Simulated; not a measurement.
Species: Au3+. Configuration: [Xe] 4f14 5d7.75 6d0.25 (fractional occupations, a model configuration). Method: scalar-relativistic Kohn-Sham, BLYP, spin-polarised, spherical densities, point nucleus; open shells are filled with parallel spins first (spin-orbit coupling, left out, can overturn this in heavy ions); computed with a radial shooting solver on a logarithmic mesh with Libxc functionals.

Radial electron density D(r) = 4 pi r^2 rho(r):

r (bohr)   D(r) (e/bohr)   spin D(r)
0.0006342          5.261  -0.0000301
0.0008664          8.437  -0.0000480
0.001193           13.50  -0.0000763
0.00163            20.95   -0.000117
0.002227           31.69   -0.000175
0.003042           46.29   -0.000251
0.004189           64.98   -0.000344
0.005723           84.75   -0.000436
0.007819           101.5   -0.000512
0.01068            109.5   -0.000559
0.01471            105.5   -0.000561
0.0201             97.61   -0.000198
0.02746            103.2     0.00253
0.03781            129.8      0.0156
0.05165            148.3      0.0554
0.07057            131.1       0.135
0.0964             115.4       0.210
0.1328             135.4       0.151
0.1814             119.1    -0.00568
0.2478             76.86       0.129
0.3385             86.60       0.435
0.4662             75.09       0.145
0.6369             36.51      0.0982
0.8701             22.50        1.27
1.189              15.26        2.05
1.637              6.365        1.33
2.236              1.664       0.432
3.055             0.2986       0.127
4.207            0.08590      0.0774
5.748            0.02607      0.0260
7.852           0.002472     0.00247

D(r) has 4 maxima, at r = 0.0112, 0.0521, 0.145, 0.376 bohr, and minima at 0.0218, 0.0934, 0.266 bohr, inside which lie 1.89, 11.05, 30.03 electrons.

Cost: the calculation behind this took 0.47 s (wall time) on one thread (processor not recorded).
